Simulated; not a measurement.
Correlation energies from several functionals, in hartree. Species: Am34+ [Kr] 4d10 4f14 5s1; Li [He] 2s1. Calculated with a radial shooting solver on a logarithmic mesh with Libxc functionals: non-relativistic Kohn-Sham, r2SCAN, spin-polarised, spherical densities, point nucleus; meta-GGA in the generalised Kohn-Sham scheme. Every spin shell is full or empty, so the densities are truly spherical. Functionals are evaluated on that one density, not self-consistently.

functional    Am34+         Li
PW92        -7.5035   -0.15084
VWN5        -7.5301   -0.15152
PZ          -7.5239   -0.15021
Chachiyo    -7.4498   -0.14769
PBEsol      -4.6392  -0.064647
LYP         -3.5645  -0.053612
PW91        -4.5135  -0.057393
revTPSS     -4.1563  -0.052365
SCAN        -4.1382  -0.045841
r2SCAN      -4.1355  -0.045885
B95         -5.4895  -0.054137

Time and hardware: of two timed runs behind this, the shorter needed 0.19 s of wall time and the longer 0.33 s, on one thread of Arm Neoverse N1. The hosts were shared, so the times are rough.
